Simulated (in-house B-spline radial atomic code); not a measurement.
Ionising No with different functionals

Computed with a B-spline radial code for spherical atoms: four-component Dirac-Coulomb Hamiltonian, Fermi nucleus of rms radius 5.89892 fm, spin-restricted, spherical fractional occupations for the functionals, and exact exchange of hybrids averaged over the configuration. The ionisation energy is the difference of two self-consistent energies, [Rn] 5f14 7s2 → [Rn] 5f14 7s1, without Breit or QED terms; ε is the level of the shell that loses the electron (mean over j).

```tsv
method	rung	ΔSCF (eV)	-ε(7s) (eV)
B3LYP	global hybrid	6.85	4.66
BHandHLYP	global hybrid	6.46	5.19
HSE06	range-separated hybrid	6.71	4.39
wB97X	range-separated hybrid	6.72	6.56
```

Task: Among the functionals, which spreads more, the ΔSCF values or the orbital energies?

Result: The orbital energies: ΔSCF values span about 0.39 eV and the orbital energies 2.17 eV; here energy differences depend much less on the functional than eigenvalues do.

Task: How do they compare with the NIST value?

Result: NIST lists 6.626 eV (measured, ground level to ground level). Errors run from -0.17 to +0.23 eV; HSE06 is closest (+0.08 eV), but part of that can be cancellation, since the calculations leave out Breit-QED terms, spin polarisation.

Cost: 4 timed runs behind this took 2.6 to 13 s of wall time each, on one thread (processor not recorded).
